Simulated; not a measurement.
Program: an electronic-structure code.

input.yaml

```yaml
crystal:
  periodic: [false, false, false]
  atoms:
    - { symbol: B, position_ang: [-1.299028, 0.712473, 0.990418] }
    - { symbol: C, position_ang: [-0.485519, 0.260499, -0.235094] }
    - { symbol: Al, position_ang: [0.859603, 1.708813, -0.199347] }
    - { symbol: B, position_ang: [0.413731, -0.959874, 0.028758] }
    - { symbol: "N", position_ang: [0.247797, -2.221144, -0.617919] }
    - { symbol: H, position_ang: [-0.915456, 0.489856, 2.011325] }
    - { symbol: H, position_ang: [-2.320049, 1.247963, 0.820286] }
    - { symbol: H, position_ang: [-1.028399, 0.277266, -1.273529] }
    - { symbol: H, position_ang: [1.467875, 2.197429, 1.038033] }
    - { symbol: H, position_ang: [1.285402, 2.400442, -1.493755] }
    - { symbol: H, position_ang: [1.289701, -0.872285, 0.786008] }
    - { symbol: H, position_ang: [0.795582, -3.104826, -0.373407] }
    - { symbol: H, position_ang: [-0.261497, -2.309811, -1.548135] }
basis:
  gaussian: { orbitals: STO-3G }
hamiltonian:
  xc: pbe
md:
  timestep: -0.5
  n_steps: 25
  ensemble: nve
  temperature: 500.0
  initial_velocities: maxwell_boltzmann
  seed: 458579
  masses: [{ species: H, mass: 2.014 }]
scf:
  lower_state_search: "off"
```

Launched with:

```bash
$ dft run input.yaml --threads 1 --pin off --max-ram 2048MiB --backend cpu --events-out ev --progress --plain --runs-dir out
```

Q: What does the program answer?

A: The program refused the input.

```
Error: invalid value for `md.timestep`: must be finite and > 0; got -0.5 fs
```

Time and hardware: the PBE/STO-3G dynamics run behind this (13 atoms in its input) lasted 0.14 s of wall time on one thread of Intel Xeon at 2.5 GHz (Skylake/Cascade Lake). The host was shared, so the time is rough. The program was a development build.
